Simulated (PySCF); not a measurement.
Compound: C5H10OSi.
Z-matrix (Å and degrees, PBE0-D3(BJ)/def2-SVP geometry), rows numbered from 1:
```
C 
C   1  1.3441
O   2  1.3544  1  124.96
C   3  1.3983  2  118.56  1     0.28
C   2  1.4775  1  124.27  3  -179.35
C   5  1.5422  2  118.80  1  -142.85
Si  6  1.8545  5   66.66  2  -113.35
H   1  1.0897  2  119.23  3  -179.23
H   1  1.0895  2  123.05  3     1.40
H   4  1.0976  3  106.92  2   179.43
H   4  1.1043  3  111.47  2    60.16
H   4  1.1043  3  111.52  2   -61.34
H   5  1.0944  2  113.03  1    -3.15
H   6  1.0948  5  114.71  7   110.35
H   6  1.0949  5  116.34  7  -113.70
H   7  1.4849  5  117.33  6   105.71
H   7  1.4813  5  120.05  6  -105.08
```

Linear response at wB97X-D/def2-SVPD (PySCF, frozen core in the response, non-relativistic).

Static isotropic polarisability: 94.86 au (14.06 Å³), principal values 79.9, 88.3, 116.4 au.

Q: What is the polarisability at 1064 nm and at the sodium D line?

A: 95.96 au at 1064 nm (+1.2 %), 98.66 au at 589.3 nm (+4.0 %). The rise at 589.3 nm is 3.44 times that at 1064 nm; a pure ω² law gives 3.26. The lowest singlet lies at 212 nm, shorter than both wavelengths.

Q: What is the isotropic C6 coefficient between two such molecules, C6 = (3/π)∫α(iω)² dω?

A: 3316 au (Eh·bohr⁶) by a ten-point quadrature over imaginary frequencies, which is 1980 eV·Å⁶ or 191 J·nm⁶/mol.

Q: Which effective excitation energy ω̄ makes London's formula C6 = (3/4)α²ω̄ exact here?

A: ω̄ = 4·C6/(3α²) = 0.491 Eh = 13.4 eV. A one-pole form α(ω) = α/(1 − ω²/ω̄²) fitted to the 1064 nm value gives 10.8 eV. London's choice of the ionisation energy (7.99 eV, ΔSCF at the same level) gives C6 = 1980 au, 40 % too low.

Q: How anisotropic is the static polarisability, by Δα² = ½[(α1 − α2)² + (α2 − α3)² + (α3 − α1)²]?

A: Δα = 33.1 au, or 0.35 of the isotropic value.

Q: What three-body coefficient follows from the one-pole estimate C9 = (3/4)·α·C6?

A: 236000 au. This is an estimate from the two numbers above, not a computed integral.

Q: The lowest 10 singlets have (eV, f): 5.86, 0.294; 6.32, 0.065; 6.62, 0.111; 6.68, 0.098; 6.76, 0.011; 6.84, 0.021; 7.20, 0.009; 7.34, 0.008; 7.38, 0.110; 7.45, 0.006. What share of the static polarisability do they carry in the sum over states α = Σ f/ω²?

A: 13.39 au, 14.1 % of α; the largest term, 6.35 au, is that of the state at 5.86 eV. Their oscillator strengths add up to 0.73. Higher states carry the rest.

Q: What n − 1 at the D line would an ideal gas of it have at 273.15 K and 1 atm (2.6868 × 10¹⁹ cm⁻³), by n − 1 = 2π·N·α′?

A: 24.68 × 10⁻⁴, a formal value whether or not that pressure can be reached.

Q: What molar refraction at the D line follows from R = (4π/3)·N_A·α′, with α′ the polarisability volume?

A: α′ = 14.62 Å³ gives R = 36.88 cm³/mol, for isolated, non-vibrating species.

One conformer stands for the species.

wB97X-D is run here without its empirical dispersion term; that term would change no orbital, density or response property at a fixed geometry.

Time and hardware: the TDDFT wB97X-D/def2-SVPD run behind this (17 atoms in its input) took 2.6 min of wall time on one thread of Arm Neoverse V1, with a peak memory of 1.2 GiB. The host was shared with other jobs, which can slow a run.
